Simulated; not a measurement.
These are the eigenvalues of the occupied orbitals of an atom or ion with whole-number occupations (eV). All-electron calculation, Dirac Kohn-Sham, PBE, spin-unpolarised, spherical densities, finite nucleus; Fermi nuclear charge, rms radius of each element as measured or else 0.836 A^(1/3) + 0.57 fm. Program: a radial shooting solver on a logarithmic mesh with Libxc functionals.

| orbital | eigenvalue |
|---|---|
| 1s1/2 | -145806.1 |
| 2s1/2 | -28282.88 |
| 2p1/2 | -27409.55 |
| 2p3/2 | -21251.52 |
| 3s1/2 | -7375.684 |
| 3p1/2 | -6965.353 |
| 3p3/2 | -5512.261 |
| 3d3/2 | -4866.426 |
| 3d5/2 | -4589.460 |
| 4s1/2 | -2006.752 |
| 4p1/2 | -1814.294 |
| 4p3/2 | -1417.997 |
| 4d3/2 | -1114.388 |
| 4d5/2 | -1044.438 |
| 4f5/2 | -644.4629 |
| 4f7/2 | -624.9103 |
| 5s1/2 | -494.8651 |
| 5p1/2 | -414.5629 |
| 5p3/2 | -310.6849 |
| 5d3/2 | -192.8130 |
| 5d5/2 | -177.3478 |
| 6s1/2 | -98.8334 |
| 6p1/2 | -73.6064 |
| 6p3/2 | -55.4731 |
| 5f5/2 | -46.3173 |
| 5f7/2 | -43.8478 |
| 6d3/2 | -27.5060 |

Which element is it, and in what charge state? The configuration may be excited. Open shells, if any, fill j = l - 1/2 first.

Answer. Z = 101, mendelevium, charge +3: Md3+ in [Rn] 5f10 6d2. The list shows which subshells hold electrons but not how many an open one holds; the 1s level, -5358.3 hartree, gives Z - s = 103.5 by -(Z - s)^2/2, which with screening and relativity narrows Z to a few neighbours, and the depths of the outer levels then fix element, charge and occupations together.

Cost: the calculation behind this took 0.2 s of wall time on one thread (processor not recorded).
